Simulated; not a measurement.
## Nudged elastic band run: BBrFGeH$_{2}$IO

The input (input.yaml):

```yaml
crystal:
  periodic: [false, false, false]
  atoms:
    - { symbol: O, position_ang: [-0.12365, -1.723437, 0.498266] }
    - { symbol: Ge, position_ang: [0.29795, -0.35656, -0.511189] }
    - { symbol: Br, position_ang: [2.567196, 0.112816, -0.240718] }
    - { symbol: B, position_ang: [-0.749172, 1.319156, 0.189191] }
    - { symbol: F, position_ang: [-1.008313, 2.295566, -0.632861] }
    - { symbol: I, position_ang: [-1.378217, 1.518648, 2.229623] }
    - { symbol: H, position_ang: [0.370214, -2.523725, 0.400159] }
    - { symbol: H, position_ang: [0.116191, -0.699563, -1.98837] }
basis:
  gaussian: { orbitals: def2-SVP }
hamiltonian:
  xc: hf
neb:
  order_check: false
  images: 7
  f_tol: 0.05
  max_iterations: 44
  final_atoms:
    - { symbol: O, position_ang: [0.47645574, -3.13161596, 0.73272228] }
    - { symbol: Ge, position_ang: [0.84122113, -1.95360788, -0.50587621] }
    - { symbol: Br, position_ang: [3.17574363, -1.66659657, -0.0411733] }
    - { symbol: B, position_ang: [-1.39933129, 2.61768449, -0.61003818] }
    - { symbol: F, position_ang: [-2.62614148, 2.85929944, -0.97060706] }
    - { symbol: I, position_ang: [-1.03115536, 1.80594695, 1.34586271] }
    - { symbol: H, position_ang: [1.14426659, -3.44137514, 1.33060545] }
    - { symbol: H, position_ang: [-0.48885997, 2.85316566, -1.3373947] }
  initial_path:
    images:
      - { positions_ang: [[-0.12365, -1.723437, 0.498266], [0.29795, -0.35656, -0.511189], [2.567196, 0.112816, -0.240718], [-0.749172, 1.319156, 0.189191], [-1.008313, 2.295566, -0.632861], [-1.378217, 1.518648, 2.229623], [0.370214, -2.523725, 0.400159], [0.116191, -0.699563, -1.98837]] }
      - { positions_ang: [[-0.13644564, -1.7903465, 0.4993967], [0.30963154, -0.40635795, -0.50224247], [2.56130283, 0.05567441, -0.1744378], [-0.73586232, 1.25904514, 0.13195555], [-1.13715707, 2.15135583, -0.74731063], [-1.24293574, 1.59983998, 2.1784874], [0.37272766, -2.56706505, 0.35149073], [0.10093774, -0.35924486, -1.79323849]] }
      - { positions_ang: [[-0.14924129, -1.85725601, 0.5005274], [0.32131307, -0.4561559, -0.49329595], [2.55540967, -0.00146717, -0.10815759], [-0.72255264, 1.19893428, 0.07472011], [-1.26600113, 2.00714566, -0.86176027], [-1.10765448, 1.68103196, 2.12735181], [0.37524131, -2.61040511, 0.30282247], [0.08568449, -0.01892671, -1.59810698]] }
      - { positions_ang: [[-0.16203693, -1.92416551, 0.5016581], [0.33299461, -0.50595385, -0.48434942], [2.5495165, -0.05860876, -0.04187739], [-0.70924295, 1.13882342, 0.01748466], [-1.3948452, 1.86293549, -0.9762099], [-0.97237322, 1.76222394, 2.07621621], [0.37775497, -2.65374516, 0.2541542], [0.07043123, 0.32139143, -1.40297547]] }
      - { positions_ang: [[-0.17483258, -1.99107502, 0.5027888], [0.34467614, -0.5557518, -0.47540289], [2.54362334, -0.11575035, 0.02440281], [-0.69593327, 1.07871256, -0.03975078], [-1.52368926, 1.71872533, -1.09065953], [-0.83709197, 1.84341591, 2.02508062], [0.38026863, -2.69708521, 0.20548593], [0.05517798, 0.66170958, -1.20784396]] }
      - { positions_ang: [[-0.0120105, -2.27621025, 0.56027217], [0.46881239, -0.90521582, -0.48302122], [2.70165341, -0.5034619, 0.00800878], [-0.87178278, 1.46345554, -0.18232263], [-1.79930232, 2.00386885, -1.06064642], [-0.88560781, 1.83404867, 1.85527614], [0.57126812, -2.88315769, 0.48676581], [-0.08083151, 1.2095736, -1.24023164]] }
      - { positions_ang: [[0.15081158, -2.56134549, 0.61775554], [0.59294864, -1.25467984, -0.49063955], [2.85968348, -0.89117346, -0.00838524], [-1.04763228, 1.84819852, -0.32489448], [-2.07491537, 2.28901238, -1.0306333], [-0.93412366, 1.82468143, 1.68547167], [0.76226761, -3.06923018, 0.76804569], [-0.216841, 1.75743762, -1.27261933]] }
      - { positions_ang: [[0.31363366, -2.84648072, 0.67523891], [0.71708489, -1.60414386, -0.49825788], [3.01771356, -1.27888501, -0.02477927], [-1.22348178, 2.23294151, -0.46746633], [-2.35052842, 2.57415591, -1.00062018], [-0.98263951, 1.81531419, 1.51566719], [0.9532671, -3.25530266, 1.04932557], [-0.35285048, 2.30530164, -1.30500701]] }
      - { positions_ang: [[0.47645574, -3.13161596, 0.73272228], [0.84122113, -1.95360788, -0.50587621], [3.17574363, -1.66659657, -0.0411733], [-1.39933129, 2.61768449, -0.61003818], [-2.62614148, 2.85929944, -0.97060706], [-1.03115536, 1.80594695, 1.34586271], [1.14426659, -3.44137514, 1.33060545], [-0.48885997, 2.85316566, -1.3373947]] }
```

Run as:

```bash
$ dft run input.yaml --threads 2 --pin off --max-ram 3072MiB --backend cpu --events-out ev --progress --plain --runs-dir out
```

Output, in part (warnings, iteration lines):

```
NEB end point (image 0): max|allowed force component| = 1.515e-2 eV/Å (the criterion of neb.relax_end_points is 1.000e-2)
WARN: NEB end point (image 8): max|allowed force component| = 2.208e-1 eV/Å (the criterion of neb.relax_end_points is 1.000e-2). That is over neb.f_tol: it is no minimum, so the barrier can be far off. Relax it first
NEB iter   1: max|band force component| = 1.183e1 eV/Å  barrier→ = 5.7877 eV  barrier← = 5.7215 eV  Δτ_max = 0.1983 Å  (363 SCF iters)
NEB iter   2: max|band force component| = 3.696e0 eV/Å  barrier→ = 5.2286 eV  barrier← = 5.1624 eV  Δτ_max = 0.2000 Å  (299 SCF iters)
NEB iter   3: max|band force component| = 4.523e0 eV/Å  barrier→ = 5.0916 eV  barrier← = 5.0254 eV  Δτ_max = 0.1033 Å  (323 SCF iters)
NEB iter   4: max|band force component| = 3.318e0 eV/Å  barrier→ = 4.2012 eV  barrier← = 4.1350 eV  Δτ_max = 0.1004 Å  (295 SCF iters)
NEB iter   5: max|band force component| = 3.681e0 eV/Å  barrier→ = 3.1779 eV  barrier← = 3.1117 eV  Δτ_max = 0.1013 Å  (284 SCF iters)
NEB iter   6: max|band force component| = 2.767e0 eV/Å  barrier→ = 2.5460 eV  barrier← = 2.4798 eV  Δτ_max = 0.2000 Å  (289 SCF iters)
NEB iter   7: max|band force component| = 1.782e0 eV/Å  barrier→ = 1.7674 eV  barrier← = 1.7012 eV  Δτ_max = 0.2000 Å  (285 SCF iters)
NEB iter   8: max|band force component| = 1.952e0 eV/Å  barrier→ = 1.9451 eV  barrier← = 1.8789 eV  Δτ_max = 0.1014 Å  (284 SCF iters)
NEB iter   9: max|band force component| = 1.266e0 eV/Å  barrier→ = 1.5915 eV  barrier← = 1.5253 eV  Δτ_max = 0.1003 Å  (283 SCF iters)
NEB iter  10: max|band force component| = 3.364e0 eV/Å  barrier→ = 1.3305 eV  barrier← = 1.2643 eV  Δτ_max = 0.0500 Å  (281 SCF iters)
NEB iter  11: max|band force component| = 1.142e0 eV/Å  barrier→ = 1.2600 eV  barrier← = 1.1938 eV  Δτ_max = 0.0998 Å  (284 SCF iters)
NEB iter  12: max|band force component| = 7.613e-1 eV/Å  barrier→ = 1.0199 eV  barrier← = 0.9537 eV  Δτ_max = 0.1012 Å  (281 SCF iters)
NEB iter  13: max|band force component| = 1.270e0 eV/Å  barrier→ = 0.9192 eV  barrier← = 0.8530 eV  CI = image 3  Δτ_max = 0.1002 Å  (281 SCF iters)
NEB iter  14: max|band force component| = 1.551e0 eV/Å  barrier→ = 1.0273 eV  barrier← = 0.9611 eV  CI = image 3  Δτ_max = 0.0502 Å  (281 SCF iters)
NEB iter  15: max|band force component| = 1.622e0 eV/Å  barrier→ = 1.0795 eV  barrier← = 1.0133 eV  CI = image 3  Δτ_max = 0.1003 Å  (285 SCF iters)
NEB iter  16: max|band force component| = 1.607e0 eV/Å  barrier→ = 1.1443 eV  barrier← = 1.0781 eV  CI = image 3  Δτ_max = 0.1001 Å  (278 SCF iters)
NEB iter  17: max|band force component| = 2.125e0 eV/Å  barrier→ = 1.2366 eV  barrier← = 1.1704 eV  CI = image 3  Δτ_max = 0.0513 Å  (280 SCF iters)
NEB iter  18: max|band force component| = 1.363e0 eV/Å  barrier→ = 1.2906 eV  barrier← = 1.2244 eV  CI = image 3  Δτ_max = 0.1002 Å  (287 SCF iters)
NEB iter  19: max|band force component| = 9.495e-1 eV/Å  barrier→ = 1.4070 eV  barrier← = 1.3408 eV  CI = image 3  Δτ_max = 0.1999 Å  (280 SCF iters)
NEB iter  20: max|band force component| = 6.604e-1 eV/Å  barrier→ = 1.6126 eV  barrier← = 1.5464 eV  CI = image 3  Δτ_max = 0.1996 Å  (279 SCF iters)
NEB iter  21: max|band force component| = 7.501e-1 eV/Å  barrier→ = 1.5637 eV  barrier← = 1.4975 eV  CI = image 3  Δτ_max = 0.1011 Å  (282 SCF iters)
NEB iter  22: max|band force component| = 6.048e-1 eV/Å  barrier→ = 1.5501 eV  barrier← = 1.4839 eV  CI = image 3  Δτ_max = 0.1003 Å  (284 SCF iters)
NEB iter  23: max|band force component| = 1.757e0 eV/Å  barrier→ = 1.5406 eV  barrier← = 1.4744 eV  CI = image 3  Δτ_max = 0.0502 Å  (282 SCF iters)
NEB iter  24: max|band force component| = 6.459e-1 eV/Å  barrier→ = 1.5352 eV  barrier← = 1.4690 eV  CI = image 3  Δτ_max = 0.0997 Å  (283 SCF iters)
NEB iter  25: max|band force component| = 2.492e-1 eV/Å  barrier→ = 1.5268 eV  barrier← = 1.4606 eV  CI = image 3  Δτ_max = 0.1505 Å  (283 SCF iters)
NEB iter  26: max|band force component| = 5.122e-1 eV/Å  barrier→ = 1.5230 eV  barrier← = 1.4568 eV  CI = image 3  Δτ_max = 0.0771 Å  (282 SCF iters)
NEB iter  27: max|band force component| = 5.703e-1 eV/Å  barrier→ = 1.5214 eV  barrier← = 1.4552 eV  CI = image 3  Δτ_max = 0.0385 Å  (282 SCF iters)
NEB iter  28: max|band force component| = 3.288e-1 eV/Å  barrier→ = 1.5209 eV  barrier← = 1.4547 eV  CI = image 3  Δτ_max = 0.0386 Å  (284 SCF iters)
NEB iter  29: max|band force component| = 2.233e-1 eV/Å  barrier→ = 1.5209 eV  barrier← = 1.4547 eV  CI = image 3  Δτ_max = 0.0386 Å  (285 SCF iters)
NEB iter  30: max|band force component| = 4.582e-1 eV/Å  barrier→ = 1.5209 eV  barrier← = 1.4547 eV  CI = image 3  Δτ_max = 0.0193 Å  (287 SCF iters)
NEB iter  31: max|band force component| = 1.761e-1 eV/Å  barrier→ = 1.5209 eV  barrier← = 1.4547 eV  CI = image 3  Δτ_max = 0.0384 Å  (288 SCF iters)
NEB iter  32: max|band force component| = 3.024e-1 eV/Å  barrier→ = 1.5209 eV  barrier← = 1.4546 eV  CI = image 3  Δτ_max = 0.0193 Å  (285 SCF iters)
NEB iter  33: max|band force component| = 1.406e-1 eV/Å  barrier→ = 1.5208 eV  barrier← = 1.4546 eV  CI = image 3  Δτ_max = 0.0384 Å  (276 SCF iters)
NEB iter  34: max|band force component| = 1.368e-1 eV/Å  barrier→ = 1.5208 eV  barrier← = 1.4546 eV  CI = image 3  Δτ_max = 0.0385 Å  (276 SCF iters)
NEB iter  35: max|band force component| = 3.210e-1 eV/Å  barrier→ = 1.5208 eV  barrier← = 1.4546 eV  CI = image 3  Δτ_max = 0.0194 Å  (287 SCF iters)
NEB iter  36: max|band force component| = 9.624e-2 eV/Å  barrier→ = 1.5208 eV  barrier← = 1.4546 eV  CI = image 3  Δτ_max = 0.0384 Å  (268 SCF iters)
NEB iter  37: max|band force component| = 2.231e-1 eV/Å  barrier→ = 1.5208 eV  barrier← = 1.4546 eV  CI = image 3  Δτ_max = 0.0192 Å  (276 SCF iters)
NEB iter  38: max|band force component| = 2.211e-1 eV/Å  barrier→ = 1.5208 eV  barrier← = 1.4546 eV  CI = image 3  Δτ_max = 0.0096 Å  (288 SCF iters)
NEB iter  39: max|band force component| = 6.871e-2 eV/Å  barrier→ = 1.5208 eV  barrier← = 1.4546 eV  CI = image 3  Δτ_max = 0.0096 Å  (255 SCF iters)
NEB iter  40: max|band force component| = 6.660e-2 eV/Å  barrier→ = 1.5208 eV  barrier← = 1.4546 eV  CI = image 3  Δτ_max = 0.0096 Å  (256 SCF iters)
NEB iter  41: max|band force component| = 7.732e-2 eV/Å  barrier→ = 1.5208 eV  barrier← = 1.4546 eV  CI = image 3  Δτ_max = 0.0048 Å  (256 SCF iters)
NEB iter  42: max|band force component| = 5.856e-2 eV/Å  barrier→ = 1.5208 eV  barrier← = 1.4546 eV  CI = image 3  Δτ_max = 0.0048 Å  (265 SCF iters)
NEB iter  43: max|band force component| = 5.859e-2 eV/Å  barrier→ = 1.5208 eV  barrier← = 1.4546 eV  CI = image 3  Δτ_max = 0.0096 Å  (266 SCF iters)
NEB iter  44: max|band force component| = 6.210e-2 eV/Å  barrier→ = 1.5208 eV  barrier← = 1.4546 eV  CI = image 3  Δτ_max = 0.0096 Å  (265 SCF iters)
Error: NEB band did not converge after 44 iterations: max|band force component| = 6.21e-2 eV/Å (threshold 5.0e-2); raise `neb.max_iterations` in a new run, which can start from the last band evaluated (`neb.initial_path`, with `crystal.atoms` and `neb.final_atoms` set to its first and last images), …
```

The run ended unconverged. The band didn't meet its force threshold, so its energies are provisional: the largest band force was still 0.06 eV/Å, and over the last iterations the top stayed at 1.52 eV. Neighbouring images lie up to 2.1 Å apart, so the band is torn or far too coarse. The end points aren't both relaxed to the band's threshold either. The orbitals stay closed-shell, which can raise the energy where a bond breaks towards radicals; this wasn't checked here.

Final band (atoms are numbered from 1 in the order of the input):

```json
{"image": "0", "path coordinate (Å)": "0.00", "energy (eV)": "0.00", "Ge2–B4 (Å)": "2.10", "Ge2–H8 (Å)": "1.53", "B4–H8 (Å)": "3.09"}
{"image": "1", "path coordinate (Å)": "2.07", "energy (eV)": "0.03", "Ge2–B4 (Å)": "2.10", "Ge2–H8 (Å)": "1.53", "B4–H8 (Å)": "3.08"}
{"image": "2", "path coordinate (Å)": "4.14", "energy (eV)": "0.06", "Ge2–B4 (Å)": "2.11", "Ge2–H8 (Å)": "1.53", "B4–H8 (Å)": "3.19"}
{"image": "3", "path coordinate (Å)": "6.21", "energy (eV)": "1.52", "Ge2–B4 (Å)": "1.97", "Ge2–H8 (Å)": "1.72", "B4–H8 (Å)": "1.65"}
{"image": "4", "path coordinate (Å)": "7.76", "energy (eV)": "0.19", "Ge2–B4 (Å)": "3.42", "Ge2–H8 (Å)": "3.03", "B4–H8 (Å)": "1.19"}
{"image": "5", "path coordinate (Å)": "9.31", "energy (eV)": "0.11", "Ge2–B4 (Å)": "3.98", "Ge2–H8 (Å)": "3.78", "B4–H8 (Å)": "1.19"}
{"image": "6", "path coordinate (Å)": "10.86", "energy (eV)": "0.08", "Ge2–B4 (Å)": "4.21", "Ge2–H8 (Å)": "4.24", "B4–H8 (Å)": "1.19"}
{"image": "7", "path coordinate (Å)": "12.41", "energy (eV)": "0.08", "Ge2–B4 (Å)": "4.40", "Ge2–H8 (Å)": "4.20", "B4–H8 (Å)": "1.19"}
{"image": "8", "path coordinate (Å)": "13.96", "energy (eV)": "0.07", "Ge2–B4 (Å)": "5.09", "Ge2–H8 (Å)": "5.06", "B4–H8 (Å)": "1.19"}
```

The run took 19 min on 2 threads of Intel(R) Xeon(R) Platinum 8488C (Sapphire Rapids), with other jobs on the host, peak memory 0.56 GiB.
